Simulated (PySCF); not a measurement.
CH8FNOSi2, SMILES FC[SiH2]N[SiH2]O. Heavy atoms are numbered as in [OH:1][SiH2:2][NH:3][SiH2:4][CH2:5][F:6]. Hydrogens are named by the atom that carries them.

Geometry optimised at B3LYP-D3(BJ)/def2-SVP. This is a generated structure with no PubChem entry under its InChIKey; it may be hypothetical. One conformer was computed; it need not be the lowest.

Method: PySCF with CAM-B3LYP/def2-TZVP.

ESP charges are fitted to the potential on shells at 1.4 to 2.0 van der Waals radii. Atomic charges (e), one atom of each kind:

```json
[
 {"atom": "O1 (OH)", "IAO": "-0.81", "meta-Löwdin": "-0.76", "Mulliken": "-0.53", "ESP fit": "-0.68", "Löwdin": "-0.15"},
 {"atom": "Si2 (SiH2)", "IAO": "1.14", "meta-Löwdin": "___", "Mulliken": "0.49", "ESP fit": "0.65", "Löwdin": "0.08"},
 {"atom": "N3 (NH)", "IAO": "-0.97", "meta-Löwdin": "___", "Mulliken": "-0.52", "ESP fit": "-0.69", "Löwdin": "-0.21"},
 {"atom": "Si4 (SiH2)", "IAO": "0.95", "meta-Löwdin": "___", "Mulliken": "0.36", "ESP fit": "0.41", "Löwdin": "0.22"},
 {"atom": "C5 (CH2)", "IAO": "-0.25", "meta-Löwdin": "-0.15", "Mulliken": "-0.08", "ESP fit": "-0.10", "Löwdin": "-0.44"},
 {"atom": "F6", "IAO": "-0.34", "meta-Löwdin": "-0.34", "Mulliken": "-0.26", "ESP fit": "-0.22", "Löwdin": "0.05"},
 {"atom": "H on O1", "IAO": "0.36", "meta-Löwdin": "0.35", "Mulliken": "0.31", "ESP fit": "0.43", "Löwdin": "0.17"},
 {"atom": "H on Si2", "IAO": "-0.16", "meta-Löwdin": "___", "Mulliken": "-0.06", "ESP fit": "-0.09", "Löwdin": "-0.04"},
 {"atom": "H on N3", "IAO": "0.28", "meta-Löwdin": "___", "Mulliken": "0.23", "ESP fit": "0.37", "Löwdin": "0.19"},
 {"atom": "H on Si4", "IAO": "-0.15", "meta-Löwdin": "-0.11", "Mulliken": "-0.05", "ESP fit": "-0.08", "Löwdin": "-0.03"},
 {"atom": "H on C5", "IAO": "0.14", "meta-Löwdin": "0.12", "Mulliken": "0.11", "ESP fit": "0.10", "Löwdin": "0.12"}
]
```

Question: Some entries are withheld; supply them. (The exact figures need the calculation; the answer reports its results.)

Answer: 
- Si2 (SiH2), meta-Löwdin: 0.98
- N3 (NH), meta-Löwdin: -0.82
- Si4 (SiH2), meta-Löwdin: 0.78
- H on Si2, meta-Löwdin: -0.13
- H on N3, meta-Löwdin: 0.24

Computed Mayer and Wiberg (Löwdin basis) orders of the bonds:
```csv
bond,Mayer,Wiberg
O1–Si2,1.18,1.68
Si2–N3,1.10,1.42
N3–Si4,1.09,1.39
Si4–C5,0.97,1.12
C5–F6,0.93,1.61
```
